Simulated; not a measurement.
`N[SiH](F)[CH2][AlH2]` + `COB(F)OC` → `CO[SiH](N)F` + `COB(F)[CH2][AlH2]`  (redistribution)

Calculated with an electronic-structure code (gas phase, PBE0-D4/def2-TZVP geometries, no zero-point term in ΔE). CCSD(T)/CBS adds triple-zeta CCSD(T) − MP2 to the extrapolated MP2 energy (def2 sets, frozen cores). Each species was taken in one conformer, which may not be the lowest. Close contacts that the SMILES don't draw, and that count in the energies: Al···F 2.03 Å in `N[SiH](F)[CH2][AlH2]`.

```json
{"species": "`N[SiH](F)[CH2][AlH2]`", "CCSD(T)/CBS(def2) energy (Eh)": "-727.96995"}
{"species": "`COB(F)OC`", "CCSD(T)/CBS(def2) energy (Eh)": "-354.79573"}
{"species": "`CO[SiH](N)F`", "CCSD(T)/CBS(def2) energy (Eh)": "-560.55584"}
{"species": "`COB(F)[CH2][AlH2]`", "CCSD(T)/CBS(def2) energy (Eh)": "-522.19856"}
```

(1) Work out ΔE.

Largest T1 diagnostic among the species: 0.012.

## Answers

(1) ΔE = (-560.55584) + (-522.19856) − (-727.96995) − (-354.79573) = 0.01128 Eh = +29.6 kJ/mol.

In def2-TZVPP, CCSD(T) changes the Hartree–Fock value by +11.0 kJ/mol (the triples alone add +2.1 kJ/mol) and MP2 changes it by +9.8 kJ/mol.

Wall-clock times of runs on species here (11 to 13 atoms): PBE0-D4/def2-TZVPP single point (4 runs), 1.3 to 4.4 s each; PBE0-D4/def2-TZVP vibrational analysis (2 runs), 87 s to 3.6 min each. They ran on 4 threads of AMD EPYC 9R45 or Arm Neoverse V1 (where recorded). Some hosts were shared with other jobs. The program was a development build.
